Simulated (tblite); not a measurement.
Species: C5H7F3N (doublet state).
Atom-mapped SMILES: `[F:1][C:2]([F:3])([F:4])[C@@H:5]1[CH:6][CH2:7][CH2:8][NH:9]1` (hydrogens: H10 on C5; H11 on C6; H12, H13 on C7; H14, H15 on C8; H16 on N9)

Geometry (GFN2-xTB, Å), atoms numbered from 1 in this order:
```
atom  x, y, z in Å
F1     2.1289    1.0744    0.3240
C2     1.9863   -0.2586    0.2439
F3     2.5468   -0.7660    1.3498
F4     2.7379   -0.6641   -0.7887
C5     0.5224   -0.6678    0.0787
C6    -0.0796   -0.1031   -1.1620
C7    -1.3329    0.6027   -0.8316
C8    -1.5952    0.1336    0.6131
N9    -0.2929   -0.1827    1.1910
H10    0.5187   -1.7737    0.0812
H11    0.3727   -0.1736   -2.1290
H12   -1.2007    1.6938   -0.8689
H13   -2.1500    0.3592   -1.5142
H14   -2.1802   -0.7909    0.5979
H15   -2.1161    0.8684    1.2237
H16    0.1263    0.6572    1.5798
```

Computed with GFN2-xTB (tblite): harmonic, unscaled wavenumbers at the GFN2-xTB geometry, gas phase. Errors from tens to a few hundred cm⁻¹ against measured bands are possible. One conformer, not necessarily the lowest. Open shells enter through the occupations alone, without spin polarisation, and single modes of such species can be off by tens of per cent.

Harmonic wavenumbers (cm⁻¹): 56.3, 71.7, 153.2, 211.8, 235.7, 297.7, 336.7, 372.7, 466.2, 511.8, 612.5, 624.5, 678.2, 805.5, 848.7, 872.7, 963.0, 990.3, 1003.6, 1016.0, 1045.4, 1071.5, 1077.1, 1122.0, 1139.4, 1174.7, 1192.6, 1196.5, 1239.9, 1250.0, 1266.1, 1303.7, 1394.2, 1443.2, 1483.1, 2790.4, 2848.6, 2950.9, 2957.0, 3019.2, 3182.2, 3361.6.

A = 3184, B = 1200, C = 1066 MHz; mass 138.053 u (most abundant isotopes); point group C1, symmetry number 1; spin multiplicity 2.

What is the zero-point energy?

Half the sum of the wavenumbers: 25319 cm⁻¹ = 302.88 kJ/mol.

Give the ideal-gas entropy at 298.15 K and 1 bar in the rigid-rotor, harmonic-oscillator model (classical rotation).

Translation 170.31, rotation 120.32, vibration 96.25, spin (R ln 2) 5.76: S = 392.6 J/(mol K).

And Cp and H(298.15 K) − H(0)?

Cp = 142.00 J/(mol K), of which vibrations give 108.74 (their classical limit is 42 R = 349.2); H(298.15 K) − H(0) = 25.49 kJ/mol without the zero-point energy, 15.57 from vibrations.

Which modes carry the vibrational entropy at 298.15 K?

56.3 cm⁻¹: 19.17; 71.7 cm⁻¹: 17.18; 153.2 cm⁻¹: 11.01; 211.8 cm⁻¹: 8.49; 235.7 cm⁻¹: 7.68; 297.7 cm⁻¹: 5.98 J/(mol K); the other 36 give 26.74 together.

What must be added to the electronic energy to get the Gibbs energy at 298.15 K and 1 bar?

ZPE + [H(298.15 K) − H(0)] − T·S = 302.88 + 25.49 − 117.07 = 211.30 kJ/mol.

How do the functions run with temperature in this model?

| T (K) | S (J/(mol K)) | Cp (J/(mol K)) | H − H(0) (kJ/mol) | G − H(0) (kJ/mol) | ln q(vib) |
| --- | --- | --- | --- | --- | --- |
| 50 | 246.6 | 49.2 | 1.99 | -10.34 | 0.37 |
| 100 | 286.4 | 67.7 | 4.91 | -23.73 | 1.26 |
| 373.15 | 427.7 | 171.3 | 37.25 | -122.35 | 6.89 |
| 500 | 483.9 | 213.1 | 61.74 | -180.22 | 9.63 |
| 750 | 581.6 | 267.4 | 122.43 | -313.77 | 14.98 |
| 1000 | 663.4 | 300.1 | 193.67 | -469.69 | 20.00 |

q(vib) and H(0) count from the zero-point level.

Blend soft modes into free rotors: weight 1/[1 + (100 cm⁻¹/ν̃)⁴] for the oscillator and the rest for a rotor with moment μB/(μ + B), μ = h/(8π²ν), B = 10⁻⁴⁴ kg m². What vibrational entropy results?

88.77 J/(mol K) in place of 96.25, which changes −T·S at 298.15 K by +2.23 kJ/mol.

Hindered rotation and anharmonicity are outside this model. Other conformers, if any are populated, would add a mixing term that is left out. The structure is chiral; the term R ln 2 for an equal mix with its mirror image is left out.

Time: 0.5 s wall. Hardware: one thread of an Arm Neoverse V1, no GPU, shared host. The figure is for the frequency step alone.
